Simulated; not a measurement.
All-electron atom: the iodine ion I3+ in [Kr] 4d10 5p4 (not the ground configuration). Calculated with a radial shooting solver on a logarithmic mesh with Libxc functionals: scalar-relativistic Kohn-Sham, SCAN, spin-polarised, spherical densities, finite nucleus; open shells are filled with parallel spins first (spin-orbit coupling, left out, can overturn this in heavy ions); meta-GGA in the generalised Kohn-Sham scheme; Fermi nuclear charge, rms radius 4.75 fm.

Unscreened Slater integrals over Kohn-Sham orbitals (hartree). They are taken over the spin-up orbitals.

\begin{tabular}{lr}
integral & value \\ \hline
F0(5p,5p) & 0.43200 \\
F2(5p,5p) & 0.23661 \\
F0(5p,4d) & 0.53423 \\
F2(5p,4d) & 0.15628 \\
G1(5p,4d) & 0.049617 \\
G3(5p,4d) & 0.046518 \\
F0(5p,4p) & 0.54324 \\
F2(5p,4p) & 0.13562 \\
G0(5p,4p) & 0.026854 \\
G2(5p,4p) & 0.034721 \\
F0(4d,4d) & 0.98675 \\
F2(4d,4d) & 0.50049 \\
F4(4d,4d) & 0.33242 \\
F0(4d,4p) & 1.0536 \\
F2(4d,4p) & 0.53699 \\
G1(4d,4p) & 0.68319 \\
G3(4d,4p) & 0.42390 \\
F0(4p,4p) & 1.1363 \\
F2(4p,4p) & 0.59809 \\
\end{tabular}

Derived for the open shells (J is the average intra-shell exchange parameter used in DFT+U). 5p: J = F2/5 = 0.04732 hartree.

Time and hardware: the run behind this needed 0.26 s of wall time on one thread (processor not recorded).
